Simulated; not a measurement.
Input:

```yaml
crystal:
  periodic: [false, false, false]
  atoms:
    - { symbol: W, position_ang: [0.0, 0.0, 0.0] }
    - { symbol: F, position_ang: [0.0, 0.0, 2.2] }
    - { symbol: Cl, position_ang: [2.39, 0.0, 0.0] }
    - { symbol: H, position_ang: [0.0, 1.72, 0.0] }
    - { symbol: Cl, position_ang: [-2.39, 0.0, 0.0] }
    - { symbol: Cl, position_ang: [0.0, -2.39, 0.0] }
    - { symbol: Cl, position_ang: [0.0, 0.0, -2.39] }
    - { symbol: Cl, position_ang: [1.7619, -1.8472, 0.8482] }
    - { symbol: H, position_ang: [0.8713, -0.9135, 2.0396] }
basis:
  gaussian: { orbitals: def2-SVP }
hamiltonian:
  xc: pbe
relax:
  f_tol: 0.15
  max_steps: 25
  restrain:
    - { distance: [0, 7], at: 3.59, k: 30.0 }
    - { distance: [8, 1], at: 2.12, k: 30.0 }
    - { distance: [0, 1], at: 1.85, k: 30.0 }
    - { distance: [8, 7], at: 1.37, k: 30.0 }
```

Launched with:

```bash
$ dft run input.yaml --threads 4 --pin off --max-ram 5120MiB --backend cpu --events-out ev --progress --plain --runs-dir out
```

Hardware: 4 threads of Arm Neoverse V2, with other jobs on the host.

**Question.** Roughly how long does this run take, and how much memory?

**Answer.** 51 s, with a peak of 0.27 GiB, for 17 ionic steps.
